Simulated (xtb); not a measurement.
xtb input (GFN2-xTB):

```bash
xtb mol.xyz --gfn 2 --sp --chrg -1 --uhf 1
```
mol.xyz:
```
3

Be     0.15407420     0.14286627     0.01800058
H      0.21621437    -0.96451612     0.86310910
H     -0.83251117     0.39305104    -0.93511142
```

Output:

```
-----------------------------------------------------------
     |                   =====================                   |
     |                           x T B                           |
     |                   =====================                   |
     |                         S. Grimme                         |
     |          Mulliken Center for Theoretical Chemistry        |
     |                    University of Bonn                     |
      -----------------------------------------------------------

   xtb is free software: you can redistribute it and/or modify it under
   the terms of the GNU Lesser General Public License as published by
   the Free Software Foundation, either version 3 of the License, or
   (at your option) any later version.

   xtb is distributed in the hope that it will be useful,
   but WITHOUT ANY WARRANTY; without even the implied warranty of
   MERCHANTABILITY or FITNESS FOR A PARTICULAR PURPOSE.  See the
   GNU Lesser General Public License for more details.

   Cite this work as:
   * C. Bannwarth, E. Caldeweyher, S. Ehlert, A. Hansen, P. Pracht,
     J. Seibert, S. Spicher, S. Grimme, WIREs Comput. Mol. Sci., 2020, 11,
     e01493. DOI: 10.1002/wcms.1493

   for GFN2-xTB:
   * C. Bannwarth, S. Ehlert and S. Grimme., J. Chem. Theory Comput., 2019,
     15, 1652-1671. DOI: 10.1021/acs.jctc.8b01176
   for GFN1-xTB:
   * S. Grimme, C. Bannwarth, P. Shushkov, J. Chem. Theory Comput., 2017,
     13, 1989-2009. DOI: 10.1021/acs.jctc.7b00118
   for GFN0-xTB:
   * P. Pracht, E. Caldeweyher, S. Ehlert, S. Grimme, ChemRxiv, 2019, preprint.
     DOI: 10.26434/chemrxiv.8326202.v1
   for GFN-FF:
   * S. Spicher and S. Grimme, Angew. Chem. Int. Ed., 2020, 59, 15665-15673.
     DOI: 10.1002/anie.202004239

   for ALPB and GBSA implicit solvation:
   * S. Ehlert, M. Stahn, S. Spicher, S. Grimme, J. Chem. Theory Comput.,
     2021, 17, 4250-4261. DOI: 10.1021/acs.jctc.1c00471

   for ddCOSMO and CPCM-X implicit solvation:
   * M. Stahn, S. Ehlert, S. Grimme, J. Phys. Chem. A,
     2023, XX, XXXX-XXXX. DOI: 10.1021/acs.jpca.3c04382

   for DFT-D4:
   * E. Caldeweyher, C. Bannwarth and S. Grimme, J. Chem. Phys., 2017,
     147, 034112. DOI: 10.1063/1.4993215
   * E. Caldeweyher, S. Ehlert, A. Hansen, H. Neugebauer, S. Spicher,
     C. Bannwarth and S. Grimme, J. Chem. Phys., 2019, 150, 154122.
     DOI: 10.1063/1.5090222
   * E. Caldeweyher, J.-M. Mewes, S. Ehlert and S. Grimme, Phys. Chem. Chem. Phys.
     2020, 22, 8499-8512. DOI: 10.1039/D0CP00502A

   for sTDA-xTB:
   * S. Grimme and C. Bannwarth, J. Chem. Phys., 2016, 145, 054103.
     DOI: 10.1063/1.4959605

   in the mass-spec context:
   * V. Asgeirsson, C. Bauer and S. Grimme, Chem. Sci., 2017, 8, 4879.
     DOI: 10.1039/c7sc00601b
   * J. Koopman and S. Grimme, ACS Omega 2019, 4, 12, 15120-15133.
     DOI: 10.1021/acsomega.9b02011

   for metadynamics refer to:
   * S. Grimme, J. Chem. Theory Comput., 2019, 155, 2847-2862
     DOI: 10.1021/acs.jctc.9b00143

   for SPH calculations refer to:
   * S. Spicher and S. Grimme, J. Chem. Theory Comput., 2021, 17, 1701-1714
     DOI: 10.1021/acs.jctc.0c01306

   for ONIOM refer to:
   * C. Plett, A. Katbashev, S. Ehlert, S. Grimme, M. Bursch,
     Phys. Chem. Chem. Phys., 2023, 25, 17860-17868. DOI: 10.1039/D3CP02178E

   for DIPRO refer to:
   * J. Kohn, N. Gildemeister, S. Grimme, D. Fazzi, A. Hansen,
     J. Chem. Phys., 2023, just accepted.

   for PTB refer to:
   * S. Grimme, M. Mueller, A. Hansen, J. Chem. Phys., 2023, 158, 124111.
     DOI: 10.1063/5.0137838

   with help from (in alphabetical order)
   P. Atkinson, C. Bannwarth, F. Bohle, G. Brandenburg, E. Caldeweyher
   M. Checinski, S. Dohm, S. Ehlert, S. Ehrlich, I. Gerasimov, C. Hölzer
   A. Katbashev, J. Kohn, J. Koopman, C. Lavigne, S. Lehtola, F. März, M. Müller,
   F. Musil, H. Neugebauer, J. Pisarek, C. Plett, P. Pracht, F. Pultar,
   J. Seibert, P. Shushkov, S. Spicher, M. Stahn, M. Steiner, T. Strunk,
   J. Stückrath, T. Rose, and J. Unsleber

   ID    Z sym.   atoms
    1    4 Be     1
    2    1 H      2, 3

           -------------------------------------------------
          |                Calculation Setup                |
           -------------------------------------------------

           -------------------------------------------------
          |                 G F N 2 - x T B                 |
           -------------------------------------------------

        Reference                      10.1021/acs.jctc.8b01176
      * Hamiltonian:
        H0-scaling (s, p, d)           1.850000    2.230000    2.230000
        zeta-weighting                 0.500000
      * Dispersion:
        s8                             2.700000
        a1                             0.520000
        a2                             5.000000
        s9                             5.000000
      * Repulsion:
        kExp                           1.500000    1.000000
        rExp                           1.000000
      * Coulomb:
        alpha                          2.000000
        third order                    shell-resolved
        anisotropic                    true
        a3                             3.000000
        a5                             4.000000
        cn-shift                       1.200000
        cn-exp                         4.000000
        max-rad                        5.000000

          ...................................................
          :                      SETUP                      :
          :.................................................:
          :  # basis functions                   6          :
          :  # atomic orbitals                   6          :
          :  # shells                            4          :
          :  # electrons                         5          :
          :  max. iterations                   250          :
          :  Hamiltonian                  GFN2-xTB          :
          :  restarted?                      false          :
          :  GBSA solvation                  false          :
          :  PC potential                    false          :
          :  electronic temp.          300.0000000     K    :
          :  accuracy                    1.0000000          :
          :  -> integral cutoff          0.2500000E+02      :
          :  -> integral neglect         0.1000000E-07      :
          :  -> SCF convergence          0.1000000E-05 Eh   :
          :  -> wf. convergence          0.1000000E-03 e    :
          :  Broyden damping             0.4000000          :
          :  net charge                         -1          :
          :  unpaired electrons                  1          :
          ...................................................

 iter      E             dE          RMSdq      gap      omega  full diag
   1     -1.6933866 -0.169339E+01  0.143E+01    2.93       0.0  T
   2     -1.7553448 -0.619582E-01  0.111E+01    1.82       1.0  T
   3     -1.7575449 -0.220010E-02  0.649E+00    2.00       1.0  T
   4     -1.7558116  0.173334E-02  0.163E+00    2.30       1.0  T
   5     -1.7584023 -0.259075E-02  0.199E-01    2.29       1.0  T
   6     -1.7584417 -0.393604E-04  0.486E-02    2.28       1.2  T
   7     -1.7584417 -0.286128E-07  0.166E-02    2.28       3.5  T
   8     -1.7584418 -0.114996E-06  0.447E-03    2.28      12.9  T
   9     -1.7584419 -0.213982E-07  0.155E-03    2.28      37.1  T
  10     -1.7584419 -0.292186E-08  0.277E-05    2.28    2087.8  T
  11     -1.7584419 -0.359712E-13  0.276E-06    2.28   20910.5  T

   *** convergence criteria satisfied after 11 iterations ***

         #    Occupation            Energy/Eh            Energy/eV
      -------------------------------------------------------------
         1        2.0000           -0.1814683              -4.9380
         2        2.0000           -0.1517745              -4.1300
         3        1.0000            0.1031405               2.8066 (HOMO)
         4                          0.1870358               5.0895 (LUMO)
         5                          0.5758722              15.6703
         6                          0.7204084              19.6033
      -------------------------------------------------------------
                  HL-Gap            0.0838952 Eh            2.2829 eV
             Fermi-level            0.0603856 Eh            1.6432 eV

 SCC (total)                   0 d,  0 h,  0 min,  0.002 sec
 SCC setup                      ...        0 min,  0.000 sec (  5.652%)
 Dispersion                     ...        0 min,  0.000 sec (  2.178%)
 classical contributions        ...        0 min,  0.000 sec (  1.162%)
 integral evaluation            ...        0 min,  0.000 sec (  7.147%)
 iterations                     ...        0 min,  0.002 sec ( 66.170%)
 molecular gradient             ...        0 min,  0.000 sec (  9.188%)
 printout                       ...        0 min,  0.000 sec (  7.728%)

         :::::::::::::::::::::::::::::::::::::::::::::::::::::
         ::                     SUMMARY                     ::
         :::::::::::::::::::::::::::::::::::::::::::::::::::::
         :: total energy              -1.751022564624 Eh    ::
         :: gradient norm              0.050943929365 Eh/a0 ::
         :: HOMO-LUMO gap              2.282905557629 eV    ::
         ::.................................................::
         :: SCC energy                -1.758441869176 Eh    ::
         :: -> isotropic ES            0.112364323121 Eh    ::
         :: -> anisotropic ES         -0.002886808172 Eh    ::
         :: -> anisotropic XC         -0.009748193146 Eh    ::
         :: -> dispersion             -0.014590433252 Eh    ::
         :: repulsion energy           0.007419304552 Eh    ::
         :: add. restraining           0.000000000000 Eh    ::
         :: total charge              -1.000000000000 e     ::
         :::::::::::::::::::::::::::::::::::::::::::::::::::::

           -------------------------------------------------
          |                Property Printout                |
           -------------------------------------------------

    * Orbital Energies and Occupations

         #    Occupation            Energy/Eh            Energy/eV
      -------------------------------------------------------------
         1        2.0000           -0.1814683              -4.9380
         2        2.0000           -0.1517745              -4.1300
         3        1.0000            0.1031405               2.8066 (HOMO)
         4                          0.1870358               5.0895 (LUMO)
         5                          0.5758722              15.6703
         6                          0.7204084              19.6033
      -------------------------------------------------------------
                  HL-Gap            0.0838952 Eh            2.2829 eV
             Fermi-level            0.0603856 Eh            1.6432 eV

     #   Z          covCN         q      C6AA      α(0)
     1   4 Be       1.718     0.462    14.473     8.866
     2   1 H        0.859    -0.731   783.375    43.845
     3   1 H        0.859    -0.731   783.375    43.845

 Mol. C6AA /au·bohr⁶  :       3523.493849
 Mol. C8AA /au·bohr⁸  :      47238.661803
 Mol. α(0) /au        :         96.556270

Wiberg/Mayer (AO) data.
largest (>0.10) Wiberg bond orders for each atom

 ---------------------------------------------------------------------------
     #   Z sym  total        # sym  WBO       # sym  WBO       # sym  WBO
 ---------------------------------------------------------------------------
     1   4 Be   0.926 --     2 H    0.463     3 H    0.463
     2   1 H    0.465 --     1 Be   0.463
     3   1 H    0.465 --     1 Be   0.463
 ---------------------------------------------------------------------------

Topologies differ in total number of bonds
Note: The following floating-point exceptions are signalling: IEEE_DENORMAL
normal termination of xtb
Writing topology from bond orders to xtbtopo.mol

molecular dipole:
                 x           y           z       tot (Debye)
 q only:        0.986       0.914       0.115
   full:        0.215       0.199       0.025       0.747
molecular quadrupole (traceless):
                xx          xy          yy          xz          yz          zz
 q only:        1.620       2.152       0.261      -3.771       4.704      -1.881
  q+dip:        1.268       1.400       0.089      -3.611       4.335      -1.357
   full:        0.936       0.241      -0.258      -4.497       5.015      -0.678

           -------------------------------------------------
          | TOTAL ENERGY               -1.751022564624 Eh   |
          | GRADIENT NORM               0.050943929365 Eh/α |
          | HOMO-LUMO GAP               2.282905557629 eV   |
           -------------------------------------------------

------------------------------------------------------------------------
------------------------------------------------------------------------
 total:
 SCF:
```
